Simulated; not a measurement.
All-electron atom: neutral sulfur in [Ne] 3s2 3p4 (the NIST ground configuration).

All-electron calculation, non-relativistic Kohn-Sham, BLYP, spin-polarised, spherical densities, point nucleus; open shells are filled with parallel spins first. Program: a radial shooting solver on a logarithmic mesh with Libxc functionals.

Energy parts (hartree):
| part | energy |
|---|---|
| total | -398.12751 |
| kinetic | 397.65179 |
| electron-nucleus | -947.16645 |
| Hartree | 176.98957 |
| exchange-correlation | -25.60242 |

Orbitals (lengths in bohr, moments of r in powers of bohr):
\begin{tabular}{lrrr}
orbital & occ. & eigenvalue (hartree) & <r^2> \\ \hline
1s up & 1 & -88.15907 & 0.01273 \\
1s down & 1 & -88.14918 & 0.01273 \\
2s up & 1 & -7.72488 & 0.2760 \\
2s down & 1 & -7.71585 & 0.2759 \\
2p up & 3 & -5.75222 & 0.2459 \\
2p down & 3 & -5.73944 & 0.2457 \\
3s up & 1 & -0.64987 & 3.324 \\
3s down & 1 & -0.58557 & 3.413 \\
3p up & 3 & -0.27502 & 5.035 \\
3p down & 1 & -0.21855 & 5.577 \\
\end{tabular}

The highest occupied level is 3p down at -5.947 eV. The electron density at the nucleus is 2676 e/bohr^3. Virial ratio -V/T = 2.00120.

Timing: the calculation behind this took 0.11 s of wall time on one thread (processor not recorded).
